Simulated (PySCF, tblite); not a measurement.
Isomers of C5H8O2S2Si, one GFN2-xTB conformer each. Single-point energies are computed at PBE0/pcSseg-1 (PySCF, gas phase, no added dispersion term), electronic only.

Task: Rank them by PBE0/pcSseg-1 energy, lowest first (kJ/mol).
A. `[CH3:1][S:2][C:3](=[C:4]=[S:5])[CH2:6][C:7](=[O:8])[SiH2:9][OH:10]` with C1–S2–C3–C4 77°, S2–C3–C6–C7 85°, C3–C6–C7–O8 -1°, C6–C7–Si9–O10 2°, C7–Si9–O10–H 180°
B. `[CH3:1][SiH2:2][S:3][C:4](=[C:5]=[S:6])[CH2:7][C:8](=[O:9])[OH:10]` with C1–Si2–S3–C4 -42°, Si2–S3–C4–C5 87°, S3–C4–C7–C8 83°, C4–C7–C8–O9 -9°, C7–C8–O10–H 179°
C. `[CH3:1][S:2][C:3](=[C:4]=[S:5])[CH2:6][SiH2:7][C:8](=[O:9])[OH:10]` with C1–S2–C3–C4 -55°, S2–C3–C6–Si7 -69°, C3–C6–Si7–C8 -49°, C6–Si7–C8–O9 89°, Si7–C8–O10–H 177°

Result: B (0.0), A (93.4), C (108.8).

GFN2-xTB itself gives, in the same order: 0.0, 35.6, 124.0. Both levels put the same isomer lowest; measured from each level's own lowest isomer, the values differ by up to 57.8 kJ/mol (CSC(=C=S)CC(=O)[SiH2]O: 35.6 against 93.4).

Task: Which frontier levels, dipoles and rotational constants go with these structures?

Result: 
```tsv
SMILES	HOMO (eV, PBE0/pcSseg-1)	LUMO (eV)	dipole (D)	A, B, C (MHz)
C[SiH2]SC(=C=S)CC(=O)O	-6.41	-2.49	2.80	870.0, 687.5, 513.6
CSC(=C=S)CC(=O)[SiH2]O	-6.21	-2.24	3.97	1232, 430.2, 377.0
CSC(=C=S)C[SiH2]C(=O)O	-6.00	-2.39	1.92	950.0, 634.0, 523.8
```

Task: What happens when harmonic zero-point energies from GFN2-xTB frequencies are added?

Result: 
```tsv
SMILES	ZPE (kJ/mol)	electronic (kJ/mol)	with ZPE (kJ/mol)
C[SiH2]SC(=C=S)CC(=O)O	307.5	0.0	0.0
CSC(=C=S)CC(=O)[SiH2]O	302.5	93.4	88.5
CSC(=C=S)C[SiH2]C(=O)O	304.1	108.8	105.4
```

The zero-point energies span 5.0 kJ/mol. The order is unchanged.

Wall-clock times with 18 atoms in the input: PBE0/pcSseg-1 NMR shielding in PySCF (3 runs), 59 to 77 s each. They ran on one thread of Arm Neoverse V1 or Arm Neoverse V2. The times give a sense of scale. The hosts were shared with other jobs.
